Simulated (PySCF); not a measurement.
## Dipole response of Rn (radon, neutral)

[Rn], closed-shell 1S. Computed with PySCF 2.14 in aug-cc-pVTZ-PP with ECP60MDF (6s5p4d2f, 55 functions), with scalar relativity through the core potential. Coupled (time-dependent) response in atomic units; α is the mean over directions.

```csv
method,mean α (bohr³),C₆ (like pair),S(−4)
UHF,32.67,392.8,172.1
PBE,35.46,434.0,219.6
PBE0,34.13,414.5,195.9
r2SCANh,34.08,426.0,182.4
BP86,35.49,433.6,220.4
```

S(−4) is the Cauchy moment in α(ω) = α(0) + S(−4) ω² + …

Reference α: 35 ± 2 bohr³ (recommended; Schwerdtfeger and Nagle, table of static dipole polarizabilities (2023 update)). Published C₆: 408.0 (Gould and Bucko (2016)).

α(iu) at UHF:

```tsv
u (hartree)	α(iu) (bohr³)
0	32.67
0.0500	32.24
0.100	31.06
0.200	27.23
0.300	22.88
0.500	15.69
0.750	10.21
1.00	7.114
1.50	4.059
2.00	2.668
3.00	1.441
5.00	0.6255
```

A single London oscillator, α(iu) = α/(1 + u²/ω²), gives C₆ = (3/4) ω α². Matching the computed C₆ needs ω = 4 × 392.8 / (3 × 32.67²) = 0.491 hartree.

Energies and moments cover only the electrons outside the core potential. Spin-orbit coupling, which splits the p, d and f shells strongly at this Z, is absent.
